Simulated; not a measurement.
Gas-phase electronic energies from the program, PBE0-D4/def2-TZVP geometries. CCSD(T)/CBS adds triple-zeta CCSD(T) − MP2 to the extrapolated MP2 energy (def2 sets, frozen cores). Functionals use def2-TZVPP. HSE06 is defined as in plane-wave codes. def2 core potentials past Kr. For Zr outer-core shells are correlated without core-valence functions, which leaves a few kJ/mol of doubt a bond. Each species was taken in one conformer, which may not be the lowest.

Consider the ligand exchange at a Zr–N bond: `CC(C)[NH][Zr]([F])([F])[F]` + `CC(C)(C)N` → `CC(C)(C)[NH][Zr]([F])([F])[F]` + `CC(C)N`.

`CC(C)[NH][Zr]([F])([F])[F]`:

Cartesian coordinates in Å:
```
C 0.463 -1.745 0.861
C 0.124 -0.263 0.860
C 1.276 0.566 0.317
N -1.072 0.005 0.072
Zr -1.273 1.216 -1.524
F -0.823 3.010 -1.033
F -0.067 0.670 -2.907
F -3.091 1.063 -2.070
H 0.678 -2.086 -0.155
H 1.336 -1.945 1.487
H -0.370 -2.337 1.249
H -0.057 0.052 1.898
H 1.051 1.637 0.351
H 2.181 0.409 0.906
H 1.509 0.280 -0.715
H -1.865 -0.535 0.403
```

`CC(C)(C)N`:

```xyz
16

C    -0.001   -1.189    0.932
C    -0.032    0.084    0.097
C    -1.340    0.164   -0.680
C     1.149    0.094   -0.875
N    -0.002    1.217    1.024
H    -0.841   -1.206    1.629
H     0.924   -1.249    1.514
H    -0.052   -2.076    0.296
H    -1.386    1.086   -1.268
H    -2.189    0.156    0.006
H    -1.437   -0.677   -1.370
H     1.147    1.009   -1.474
H     1.115   -0.757   -1.562
H     2.097    0.048   -0.331
H    -0.012    2.089    0.506
H     0.861    1.207    1.557
```

`CC(C)(C)[NH][Zr]([F])([F])[F]`:

```xyz
19

C     0.057   -0.091    1.404
C     0.561    0.040   -0.030
C     1.482   -1.130   -0.363
C     1.310    1.360   -0.194
N    -0.602    0.020   -0.917
Zr   -2.547   -0.146   -0.432
F    -3.503   -0.103   -2.078
F    -3.050    1.299    0.719
F    -2.839   -1.783    0.517
H     0.890   -0.082    2.110
H    -0.601    0.743    1.671
H    -0.478   -1.036    1.550
H     2.359   -1.138    0.290
H     0.953   -2.078   -0.245
H     1.834   -1.061   -1.396
H     0.657    2.202    0.045
H     1.658    1.480   -1.224
H     2.183    1.400    0.462
H    -0.324    0.105   -1.890
```

`CC(C)N`:

```xyz
13

C     0.413    0.248    1.302
C    -0.199    0.289   -0.086
C     0.770   -0.229   -1.133
N    -1.395   -0.545   -0.097
H    -0.287    0.624    2.054
H     0.674   -0.780    1.568
H     1.316    0.862    1.350
H    -0.423    1.342   -0.325
H     1.682    0.372   -1.153
H     0.326   -0.195   -2.132
H     1.037   -1.267   -0.917
H    -2.072   -0.206    0.576
H    -1.841   -0.515   -1.007
```

(1) Is it downhill or uphill in electronic energy at CCSD(T)/CBS, and by how much? (Best estimate.)

(2) What do these levels give: revPBE-D4, PBE0-D4, r2SCANh-D4, HSE06-D4, CAM-B3LYP, LC-ωPBE, SCS-MP2/def2-TZVPP, CCSD(T)/def2-TZVPP, MP2/def2-QZVPP, SCS-MP2/def2-QZVPP, HF/CBS(def2), CCSD/CBS(def2)? (Best estimate.)

Largest T1 diagnostic among the species: 0.015.

Results:

(1) The calculation gave: Nearly level: ΔE = -0.6 kcal/mol.

(2) The program gave: revPBE-D4 -0.5, PBE0-D4 -0.5, r2SCANh-D4 -0.4, HSE06-D4 -0.5, CAM-B3LYP -0.2, LC-ωPBE -0.3, SCS-MP2/def2-TZVPP -0.8, CCSD(T)/def2-TZVPP -0.8, MP2/def2-QZVPP -0.9, SCS-MP2/def2-QZVPP -0.7, HF/CBS(def2) -0.2, CCSD/CBS(def2) -0.5 kcal/mol.

Leaving LDA and LC-ωPBE aside and taking each functional with its dispersion term where it has one, the values, not all of them listed here, spread over 0.2 kcal/mol, from BHLYP-D4 to r2SCAN-D4.

Wall-clock times of runs on species here (13 to 19 atoms): PBE-D4/def2-TZVPP single point (4 runs), 2.1 to 13 s each on 2 to 5 threads, plus one NVIDIA H100 GPU for 2 of the runs; BHLYP-D4/def2-TZVPP single point (4 runs), 2.1 to 7.5 s each on 2 to 5 threads, plus one NVIDIA H100 GPU for 2 of the runs; HSE06-D4/def2-TZVPP single point, 7 s on 4 threads; r2SCANh-D4/def2-TZVPP single point (4 runs), 3.6 to 11 s each on 2 to 5 threads, plus one NVIDIA H100 GPU for 2 of the runs; PBE0-D4/def2-TZVP relaxation (4 runs), 14 to 58 s each on 2 to 5 threads, plus one NVIDIA H100 GPU for 2 of the runs; PBE0-D4/def2-TZVP vibrational analysis (2 runs), 1.7 to 5.1 min each on 4 threads. They ran on AMD EPYC 7R13 or Arm Neoverse V2 (where recorded). Some hosts and some GPUs were shared, and the program was a development build.
